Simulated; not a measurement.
The fermium ion Fm64+, 36 electrons, occupied as [Kr] (the NIST ground configuration). Calculated with a radial shooting solver on a logarithmic mesh with Libxc functionals: non-relativistic Kohn-Sham, TPSS, spin-polarised, spherical densities, point nucleus; meta-GGA in the generalised Kohn-Sham scheme; relativity is left out, which matters for an element this heavy.

Normalised radial functions P(r) = r R(r), r in bohr:

r               3p       4s       4p
0.0005009   0.0024   0.0940   0.0015
0.0006368   0.0039   0.1179   0.0024
0.0008095   0.0062   0.1473   0.0038
0.001021    0.0098   0.1817   0.0059
0.001298    0.0157   0.2245   0.0095
0.00165     0.0249   0.2751   0.0150
0.002097    0.0393   0.3335   0.0237
0.002645    0.0608   0.3965   0.0367
0.003362    0.0948   0.4657   0.0572
0.004274    0.1463   0.5337   0.0883
0.005434    0.2229   0.5914   0.1344
0.006908    0.3341   0.6244   0.2014
0.008711    0.4842   0.6145   0.2915
0.01107     0.6920   0.5375   0.4159
0.01408     0.9544   0.3691   0.5718
0.0179      1.2555   0.0956   0.7481
0.02257     1.5400  -0.2562   0.9091
0.02869     1.7405  -0.6501   1.0088
0.03648     1.7130  -0.9496   0.9548
0.04637     1.3084  -0.9790   0.6552
0.05895     0.4409  -0.5880   0.0717
0.07434    -0.7540   0.1752  -0.6633
0.0945     -2.0287   1.0529  -1.2951
0.1201     -2.8427   1.4368  -1.3508
0.1527     -2.8238   0.8311  -0.5433
0.1926     -2.0938  -0.5575   0.8142
0.2448     -1.1079  -1.9184   2.0002
0.3113     -0.3974  -2.2301   2.1843
0.3957     -0.0885  -1.4935   1.4411
0.503      -0.0108  -0.5906   0.5750
0.6344     -0.0007  -0.1371   0.1370
0.8064     0.0000  -0.0150   0.0156

3p: eigenvalue -8826.3 eV, 1 radial node at r = 0.0646 bohr, <r> = 0.144 bohr, 90 % of the charge inside 0.214 bohr. 4s: eigenvalue -4574.0 eV, 3 radial nodes at r = 0.0192, 0.0709, 0.177 bohr, <r> = 0.293 bohr, 90 % of the charge inside 0.411 bohr. 4p: eigenvalue -4437.5 eV, 2 radial nodes at r = 0.0604, 0.169 bohr, <r> = 0.287 bohr, 90 % of the charge inside 0.408 bohr.

Time and hardware: the calculation behind this took 0.16 s on one thread (processor not recorded).
